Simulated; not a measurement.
Species: Cf4+. Configuration: [Rn] 5f8. All-electron calculation, Dirac Kohn-Sham, PBE, spin-unpolarised, spherical densities, finite nucleus; open shells fill j = l - 1/2 first; Fermi nuclear charge, rms radius 5.84 fm (estimated from 0.836 A^(1/3) + 0.57 fm). Program: a radial shooting solver on a logarithmic mesh with Libxc functionals.

Unscreened Slater integrals over Kohn-Sham orbitals (eV). Large and small components are both included. Empty in this configuration: 6d3/2.

integral          value
F0(5f7/2,5f7/2)  22.489
F2(5f7/2,5f7/2)  11.243
F4(5f7/2,5f7/2)  7.3625
F6(5f7/2,5f7/2)  5.4129
F0(5f7/2,5f5/2)  22.754
F2(5f7/2,5f5/2)  11.377
F4(5f7/2,5f5/2)  7.4526
G2(5f7/2,5f5/2)  11.359
G4(5f7/2,5f5/2)  7.4432
G6(5f7/2,5f5/2)  5.4739
F0(5f7/2,6p3/2)  17.313
F2(5f7/2,6p3/2)  7.4861
G2(5f7/2,6p3/2)  4.5590
G4(5f7/2,6p3/2)  3.4387
F0(5f7/2,6p1/2)  19.197
G4(5f7/2,6p1/2)  4.7423
F0(5f7/2,6d3/2)  14.028
F2(5f7/2,6d3/2)  4.9220
G3(5f7/2,6d3/2)  2.0980
G5(5f7/2,6d3/2)  1.6088
F0(5f5/2,5f5/2)  23.028
F2(5f5/2,5f5/2)  11.523
F4(5f5/2,5f5/2)  7.5536
F0(5f5/2,6p3/2)  17.416
F2(5f5/2,6p3/2)  7.4093
G2(5f5/2,6p3/2)  4.3629
G4(5f5/2,6p3/2)  3.3137
F0(5f5/2,6p1/2)  19.341
G2(5f5/2,6p1/2)  6.3003
F0(5f5/2,6d3/2)  14.081
F2(5f5/2,6d3/2)  4.8291
G1(5f5/2,6d3/2)  2.4994
G3(5f5/2,6d3/2)  1.9850
F0(6p3/2,6p3/2)  15.158
F2(6p3/2,6p3/2)  8.3470
F0(6p3/2,6p1/2)  16.152
G2(6p3/2,6p1/2)  8.2170
F0(6p3/2,6d3/2)  12.950
F2(6p3/2,6d3/2)  6.6453
G1(6p3/2,6d3/2)  7.8337
G3(6p3/2,6d3/2)  4.9402
F0(6p1/2,6p1/2)  17.490
F0(6p1/2,6d3/2)  13.467
G1(6p1/2,6d3/2)  6.1757
F0(6d3/2,6d3/2)  11.601
F2(6d3/2,6d3/2)  6.3108

Time and hardware: the calculation behind this needed 0.24 s (wall time) on one thread (processor not recorded).
